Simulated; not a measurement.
Trend from F+ to At+: ionisation energy by Delta-SCF between NIST ground configurations, and size. All-electron calculation, Dirac Kohn-Sham, PBE, spin-unpolarised, spherical densities, finite nucleus; open shells fill j = l - 1/2 first; Fermi nuclear charge, rms radius of each element as measured or else 0.836 A^(1/3) + 0.57 fm. Program: a radial shooting solver on a logarithmic mesh with Libxc functionals.

species      configuration  IE (eV)  NIST (eV)       kind  outermost  <r> outermost (bohr)
F+            [He] 2s2 2p4   38.347     34.971       exp.      2p3/2                 0.984
Cl+           [Ne] 3s2 3p4   25.380     23.814       exp.      3p3/2                  1.71
Br+      [Ar] 3d10 4s2 4p4   22.499     21.591       exp.      4p3/2                  1.98
I+       [Kr] 4d10 5s2 5p4   19.347     19.131       exp.      5p3/2                  2.36
At+               [Hg] 6p4   17.414      17.88  semi-emp.      6p3/2                  2.58

Reference values: NIST Atomic Spectra Database (exp. = measured, semi-emp. = semi-empirical, theory = theoretical value adopted there). Spin polarisation and multiplet splitting are left out, so open shells lie too high by an amount that depends on their filling.

Beside tabulated values, note that spin-unpolarised runs miss the spin-polarisation part of the exchange energy of open shells.

Time and hardware: 10 timed runs behind this needed 0.06 to 0.23 s of wall time each (median 0.13 s), on one thread (processor not recorded).
